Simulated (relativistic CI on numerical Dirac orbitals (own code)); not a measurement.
These numbers are calculated, not measured: Dirac-Coulomb-Breit CI, separate exchange-only KLI orbitals for each configuration, model QED (radiative potential, 1s self-energy scaled to tabulated hydrogen-like ionisation energies up to Z = 110 and extrapolated), unscaled Slater integrals (own radial code, finite nucleus).

The strongest absorption lines from the ground level of an ion, among the configurations computed and to levels below about 980 eV (vacuum wavelength in Å, gf): 21.456 (1.5), 25.107 (2.1), 25.168 (5.1), 25.222 (6.1), 28.655 (2.8), 28.726 (0.67), 29.761 (0.89), 52.989 (2.6).

Problem. Which ion is it?
A. Ds45+
B. Fl49+
C. Fl47+
D. Sg41+

Solution. B. Fl49+ has 65 electrons and the ground level 4f¹⁴5s²5p³ ²P°3/2; the strongest line goes to 4f¹⁴5s²5p²5d ²D5/2. The pattern of lines fixes the number of electrons, and along that sequence the line energies rise steadily with the charge (about as its square where n changes within one kind of shell, about linearly where n is kept but much faster in heavy ions where fine structure, which grows about as Z⁴, sets the gap, and irregularly where shells cross), which fixes Z. Configurations outside the model, such as inner-shell arrays, can give stronger lines. At this charge energies of transitions that change n are usually good to better than 1 %, and those within a shell (Δn = 0) to a few per cent.

LS names give the leading component of a level, which can be under half, so a name can repeat, a term be missing and a line seem to break the LS rules.

Cost: the run behind this took 0.92 s of wall time on one thread (processor not recorded).
